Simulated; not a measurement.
Results of a calculation; reference values are marked as such.
All-electron atom: At- in [Rn]. Level of theory: scalar-relativistic Kohn-Sham, LDA (Slater exchange, Perdew-Wang correlation), spin-polarised, spherical densities, point nucleus (a radial shooting solver on a logarithmic mesh with Libxc functionals).

Radial electron density D(r) = 4 pi r^2 rho(r):

```
   r/bohr * D(r) (the largest magnitude, 161, reaches the edge; | marks zero)
 0.001743 |          *
 0.002381 |               *
 0.003227 |                     *
 0.004409 |                            *
 0.005975 |                                  *
 0.008162 |                                       *
  0.01106 |                                        *
  0.01511 |                                     *
  0.02065 |                                   *
  0.02798 |                                         *
  0.03823 |                                                   *
  0.05181 |                                                      *
  0.07078 |                                             *
  0.09592 |                                            *
    0.131 |                                                    *
    0.179 |                                        *
   0.2426 |                              *
   0.3315 |                                   *
   0.4492 |                        *
   0.6137 |           *
   0.8318 |         *
    1.136 |     *
    1.552 |  *
    2.104 | *
    2.874 |*
    3.895 *
    5.322 *
    7.212 *
    9.853 *
```

D(r) has 4 maxima, at r = 0.00997, 0.0474, 0.131, 0.331 bohr, and minima at 0.0195, 0.0837, 0.237 bohr, inside which lie 1.86, 10.92, 30.10 electrons.

The run behind this took 0.34 s of wall time on one thread (processor not recorded).
